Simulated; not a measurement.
`O=C(O)[CH2][GaH2]` + `PP` → `P[PH][GaH2]` + `CC(=O)O`  (ligand exchange at a Ga–C bond)

Program: an electronic-structure code. Geometries: PBE0-D4/def2-TZVP. ΔE: electronic, gas phase. CCSD(T)/CBS adds triple-zeta CCSD(T) − MP2 to the extrapolated MP2 energy (def2 sets, frozen cores). This one scheme is used for every species. DFT in def2-TZVPP. B3LYP here is the variant with VWN-RPA as its local correlation; programs differ in this. For Ga outer-core shells are correlated without core-valence functions, which leaves a few kJ/mol of doubt a bond. Scalar relativity is left out up to krypton. Each species was taken in one conformer, which may not be the lowest. Close contacts that the SMILES don't draw, and that count in the energies: Ga···O 2.50 Å in `O=C(O)[CH2][GaH2]`.

| level | ΔE (kJ/mol) | difference from CCSD(T)/CBS |
| --- | --- | --- |
| PBE-D4 | -60.2 | -7.2 |
| B3LYP-D4 | -49.9 | 3.1 |
| r2SCAN0-D4 | -58.9 | -5.9 |
| BHLYP-D4 | -51.0 | 2.0 |
| B2PLYP | -48.8 | 4.2 |
| PBE | -58.9 | -5.9 |
| BHLYP | -46.8 | 6.2 |
| LC-ωPBE | -53.1 | -0.1 |
| RPA@PBE/def2-TZVPP | -41.8 | 11.2 |
| CCSD/def2-SVP | -37.9 | 15.1 |
| CCSD(T)/CBS | -53.0 | 0 |

Largest T1 diagnostic among the species: 0.015.

In def2-TZVPP, CCSD(T) changes the Hartree–Fock value by −6.6 kJ/mol (the triples alone add −2.9 kJ/mol) and MP2 changes it by −9.7 kJ/mol. At CCSD(T), def2-SVP lies +13.2 kJ/mol from the extrapolated value and def2-TZVPP +5.3 kJ/mol.

CCSD(T)/CBS has its own doubt, a few kJ/mol and more with outer-core shells, so smaller differences from it don't rank the levels.

Wall-clock times of runs on species here (6 to 10 atoms): PBE-D4/def2-TZVPP single point (4 runs), 1.1 to 2.8 s each; BHLYP-D4/def2-TZVPP single point (4 runs), 1.1 to 3.7 s each; r2SCAN0-D4/def2-TZVPP single point (4 runs), 1.8 to 6 s each; PBE0-D4/def2-TZVP vibrational analysis (4 runs), 17 s to 2.9 min each. They ran on 2 to 4 threads of Arm Neoverse V2 (where recorded). Some hosts were shared with other jobs. The program was a development build.
